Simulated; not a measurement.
Input:

Input:
```yaml
crystal:
  periodic: [false, false, false]
  atoms:
    - {symbol: C, position_ang: [1.18898224, 0.04873482, -0.06045649]}
    - {symbol: C, position_ang: [-0.12541174, -0.16597416, 0.29832652]}
    - {symbol: O, position_ang: [-1.20025295, 0.14350768, -0.28877278]}
    - {symbol: H, position_ang: [1.44701343, 0.56072454, -0.98375574]}
    - {symbol: H, position_ang: [1.99179655, -0.29557750, 0.58346003]}
    - {symbol: H, position_ang: [-0.21820940, -0.70977238, 1.28325774]}
basis:
  gaussian:
    orbitals: def2-TZVP
hamiltonian:
  xc: {name: PBE0}
total_charge: -1
```

Task: What final total energy does it print?

Result: -153.11281 Eh (PBE0/def2-TZVP). The basis has 111 functions.
